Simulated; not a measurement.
The structure below was handed to an optimiser as a first guess. GeCl3(OH), start shape: tetrahedral.

```xyz
6

Ge     0.0722     0.2716     0.2305
Cl     0.0722     0.2716     2.5773
Cl     2.2848     0.2716    -0.5518
Cl    -1.0341     2.1877    -0.5518
O     -0.8547    -1.3338    -0.4249
H     -0.5404    -1.6686    -1.2794
```
Charge 0, spin multiplicity 1.

Describe the outcome of relaxing it with PBE0/def2-TZVP, restricted as run.

After 15 energy evaluations the energy has fallen by 160.2 kJ/mol and the intended bonds are there, in a shape that is tetrahedral. The end point (Cs): minimum.

Final geometry:
```xyz
6

Ge     0.1059     0.2173     0.2188
Cl     0.0373     0.2370     2.3266
Cl     2.1186     0.3017    -0.4589
Cl    -0.9261     1.8980    -0.5733
O     -0.6569    -1.2734    -0.2786
H     -0.6788    -1.3804    -1.2347
```

Bonds are judged by distance (1.2 times the sum of covalent radii, 1.32 for bridging hydrogen, 1.5 where pieces are held stiffly; atoms across a flat four-ring of two O, N, S or halogen bridges, and doubly bridged s-block atoms, are not joined).
